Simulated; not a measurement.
The numbers below are computed, except where a source is named.
Br3+, 32 electrons, occupied as [Ar] 3d10 4s2 4p(up 1, down 1) (spins set by hand, not the high-spin state). Level of theory: non-relativistic Kohn-Sham, PBE, spin-polarised, spherical densities, point nucleus (a radial shooting solver on a logarithmic mesh with Libxc functionals).

Unscreened Slater integrals over Kohn-Sham orbitals (cm^-1). They are taken over the spin-up orbitals.

integral,value
"F0(4p,4p)",111420
"F2(4p,4p)",59248
"F0(4p,4s)",117770
"G1(4p,4s)",79935
"F0(4p,3d)",143780
"F2(4p,3d)",31485
"G1(4p,3d)",10755
"G3(4p,3d)",9978.1
"F0(4p,3p)",144150
"F2(4p,3p)",30439
"G0(4p,3p)",7705.4
"G2(4p,3p)",9003.2
"F0(4s,4s)",125590
"F0(4s,3d)",159530
"G2(4s,3d)",13815
"F0(4s,3p)",160040
"G1(4s,3p)",11388
"F0(3d,3d)",344060
"F2(3d,3d)",164840
"F4(3d,3d)",103720
"F0(3d,3p)",344570
"F2(3d,3p)",165450
"G1(3d,3p)",199290
"G3(3d,3p)",123820
"F0(3p,3p)",348620
"F2(3p,3p)",175080

Derived for the open shells (J is the average intra-shell exchange parameter used in DFT+U). 4p: J = F2/5 = 11850 cm^-1; in LS coupling 1D lies 6 F2/25 = 14220 cm^-1 above 3P.

Cost: the run behind this took 0.14 s of wall time on one thread (processor not recorded).
